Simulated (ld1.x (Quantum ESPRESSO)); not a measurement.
# Transferability test, RRKJ potential for Pr (Z = 59)

* Element: Pr (Z = 59)
* Generator: ld1.x (Quantum ESPRESSO) 7.5
* Type: norm-conserving RRKJ (Kleinman–Bylander form)
* Functional: PBE
* Relativity: fully relativistic
* Frozen core: [Kr] 4d10
* Valence charge: 13
* Reference configuration: 4f3 5s2 5p6 5d0 6s1 6p0 (charge +1)
* Partial waves: 5p (bound): rc 2.35 bohr; 5d (bound, empty): rc 3.70 bohr; 4f (bound): rc 1.65 bohr; 5s (bound): rc 2.25 bohr
* Local potential: the s channel
* Core correction: a·sin(br)/r model core, default radius (core density twice the valence density)

Open shells are filled in proportion to 2j + 1 (rel_dist='average').

Occupied shells without a wave of their own: 6s. They enter only through the test configuration that unscreens the potential, and ld1.x also counts them in the model core charge.

Energies are relative to the spin-unpolarised reference configuration 4f3 5s2 5p6 5d0 6s1 6p0; without spin polarisation the order of configurations can differ from experiment.

ld1.x takes every shell without a wave as core, so the model core holds the 6s electrons as well and exchange and correlation see them twice. This cancels in the reference configuration, but the file is broken for other ones, and its errors say nothing about a proper core correction.

| valence configuration | charge | ΔE all-electron (eV) | error AE − PS (meV) |
| --- | --- | --- | --- |
| 4f3 5s2 5p6 5d0 6s2 6p0 | 0 | -5.722 | +471 |
| 4f3 5s2 5p6 5d0 6s0 6p0 | +2 | 10.625 | -1147 |
| 4f2 5s2 5p6 5d0 6s0 6p0 | +3 | 32.148 | -1619 |
| 4f3 5s2 5p6 5d1 6s0 6p0 | +1 | 0.927 | -713 |
| 4f3 5s2 5p6 5d0 6s0 6p1 | +1 | 2.883 | -609 |
| 4f3 5s2 5p6 5d0 6s1.5 6p0 | +0.5 | -3.439 | +307 |
| 4f3 5s2 5p5 5d0 6s2 6p0 | +1 | 20.486 | +1057 |

These tests converged, but a pseudo level misses the all-electron one widely, so the file describes the atom poorly there or has found another state: 4f2 5s2 5p6 5d0 6s0 6p0: empty 6p by 3.6 eV.

A Bessel basis up to 400 Ry misses an occupied level by 0.26 Ry, so cutoffs and ghosts were not judged. The potential misses its own reference levels by up to 0.8 eV.

The calculation behind this took 3.7 s on one thread (processor not recorded).
